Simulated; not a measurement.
`OBS[SiH3]` and `CSBO` differ in one element.

PBE0-D4/def2-TZVP geometries, multiplicity 1. Each molecule was computed in one conformer, which needn't be the lowest.

```csv
property,`OBS[SiH3]`
HOMO–LUMO gap (ωB97M-V/def2-TZVPP) / eV,11.66
zero-point energy (PBE0-D4/def2-TZVP) / kJ/mol,145.2
LUMO energy (ωB97M-V/def2-TZVPP) / eV,1.62
LUMO energy (PBE0/def2-TZVPP) / eV,-0.33
HOMO energy (PBE0/def2-TZVPP) / eV,-7.89
LUMO energy (B3LYP/def2-TZVPP) / eV,-0.52
```

Question: What does the change do to each property? (Best estimate.)

Answer: the program gave:
```json
{"property": "HOMO–LUMO gap (ωB97M-V/def2-TZVPP) / eV", "`CSBO`": "11.26", "shift": "-0.40"}
{"property": "zero-point energy (PBE0-D4/def2-TZVP) / kJ/mol", "`CSBO`": "175.7", "shift": "30.5"}
{"property": "LUMO energy (ωB97M-V/def2-TZVPP) / eV", "`CSBO`": "1.97", "shift": "0.35"}
{"property": "LUMO energy (PBE0/def2-TZVPP) / eV", "`CSBO`": "0.07", "shift": "0.40"}
{"property": "HOMO energy (PBE0/def2-TZVPP) / eV", "`CSBO`": "-7.12", "shift": "0.77"}
{"property": "LUMO energy (B3LYP/def2-TZVPP) / eV", "`CSBO`": "-0.14", "shift": "0.38"}
```

With PBE0 the HOMO rises by 0.77 eV and the LUMO rises by 0.40 eV, so the gap narrows by about 0.37 eV. PBE moves the HOMO by 0.78 eV and ωB97M-V by 0.76 eV.

B3LYP here is the variant with VWN-RPA as its local correlation; programs differ in this.

Positive LUMOs are unbound, so they and the gaps depend on the basis.

Wall-clock times of runs on species here (9 atoms): PBE0-D4/def2-TZVPP single point (2 runs), 2.4 to 3.3 s each; B97M-V/def2-TZVPP single point (2 runs), 9 to 12 s each; wB97M-V/def2-TZVPP single point (2 runs), 10 to 13 s each; PBE0-D4/def2-TZVP relaxation (2 runs), 30 to 72 s each; PBE0-D4/def2-TZVP vibrational analysis (2 runs), 1.7 to 1.9 min each. They ran on 2 threads of Arm Neoverse V2. The hosts were shared with other jobs. The program was a development build.
